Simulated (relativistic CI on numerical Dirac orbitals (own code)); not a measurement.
**Electric-dipole lines of Bh¹⁰¹⁺**

Computed by Dirac-Coulomb-Breit CI, KLI orbitals optimised for each configuration, model QED, unscaled Slater integrals (own radial code, finite nucleus).

Configurations in the expansion (outside the closed core 1s2): 2s2 2p2, 2s 2p3, 2p4, 2s2 2p 3s, 2s2 2p 3p, 2s2 2p 3d, 2p3 3s, 2p3 3p, 2s 2p2 3s, 2p3 3d, 2s 2p2 3p, 2s2 2p 4s, 2s 2p2 3d, 2s2 2p 4p, 2s2 2p 4d, 2s2 3s2, 2s2 2p 4f, 2s2 3s 3p, 2s2 3s 3d, 2s2 2p 5s, 2s2 3p2, 2s2 2p 5p, 2s2 2p 5d, 2s2 2p 5f, 2s2 2p 5g, 2s2 3p 3d, 2s2 3d2, 2s 2p 3s2, 2s 2p2 4s, 2s 2p2 4p, 2s 2p 3s 3p, 2s 2p2 4d, 2s 2p2 4f, 2s 2p 3s 3d, 2s 2p 3p2, 2s 2p 3p 3d. Levels of other configurations are missing.

```csv
λ vac (nm),Lower,Upper,A (s⁻¹),E lower (eV),E upper (eV)
0.04178,2s2 2p2 1D_2 [3],2s2 2p 3d 3F°_3 [98],7.87e+15,8719.9,38398.6
0.04197,2s 2p3 3P°_2 [4],2s 2p2 3d 3D_2 [115],8.47e+15,9267.8,38807.5
0.04198,2s2 2p2 3P_0 [1],2s2 2p 3d 3D°_1 [31],1.04e+16,0.0,29533.1
0.04198,2s 2p3 1P°_1 [5],2s 2p2 3d 3F_2 [128],1.01e+16,9422.2,38955.3
0.04199,2s 2p3 3P°_2 [4],2s 2p2 3d 3D_3 [114],8.60e+15,9267.8,38795.6
0.05785,2s2 2p2 3P_2 [6],2s2 2p 3d 3D°_3 [130],1.14e+16,17532.0,38964.4
0.05803,2s 2p3 5S°_2 [8],2s 2p2 3d 3F_3 [136],8.20e+15,17953.1,39316.9
0.05804,2s2 2p2 3P_1 [2],2s2 2p 3d 3P°_2 [37],6.31e+15,8708.6,30072.2
0.05804,2s 2p3 3D°_3 [9],2s 2p2 3d 3F_4 [139],8.96e+15,17993.1,39354.2
0.05807,2s2 2p2 1D_2 [3],2s2 2p 3d 3F°_3 [36],7.05e+15,8719.9,30071.6
0.05812,2s 2p3 3S°_1 [12],2s 2p2 3d 3P_2 [155],8.84e+15,18171.4,39502.8
0.05813,2s 2p3 1D°_2 [11],2s 2p2 3d 1F_3 [153],9.69e+15,18170.0,39498.2
0.05814,2s 2p3 3P°_2 [4],2s 2p2 3d 3D_3 [38],7.06e+15,9267.8,30592.4
0.05827,2p4 3P_2 [14],2p3 3d 3D°_3 [163],1.14e+16,18761.9,40039.3
0.05850,2s 2p3 1P°_1 [5],2s 2p2 3d 3D_2 [39],6.33e+15,9422.2,30616.3
0.13120,2s2 2p2 1D_2 [3],2s 2p3 1D°_2 [11],9.84e+14,8719.9,18170.0
0.16413,2s2 2p 3d 3F°_2 [30],2s2 2p 4f 3G_3 [79],1.48e+15,29505.2,37059.3
0.17473,2s 2p2 3d 3D_3 [38],2s 2p2 4f 3F°_4 [91],1.48e+15,30592.4,37688.3
0.17473,2s2 2p 3d 3F°_3 [36],2s2 2p 4f 3G_4 [81],1.47e+15,30071.6,37167.2
0.38350,2s2 2p 4f 3G_4 [81],2s2 2p 5g 3H°_5 [177],4.59e+14,37167.2,40400.3
```

Terms are leading LS components. Brackets give the number of a level in order of energy, since labels repeat. The list gives strong lines, with weight on those to low levels, without lines whose two gauges differ by over a factor of 2.5, among the lowest 258 of 791 levels, so that lines to higher ones, which can be the strongest, are missing. Levels whose partners in the same complex of configurations lie outside the list can be far off, and so can their lines. Rates are taken at the computed energies, electric ones in the length gauge.

At this charge energies of transitions that change n are usually good to better than 1 %, and those within a shell (Δn = 0) to a few per cent.

LS names give the leading component of a level, which can be under half, so a name can repeat, a term be missing and a line seem to break the LS rules.

The run behind this took 3.5 s of wall time on one thread (processor not recorded).
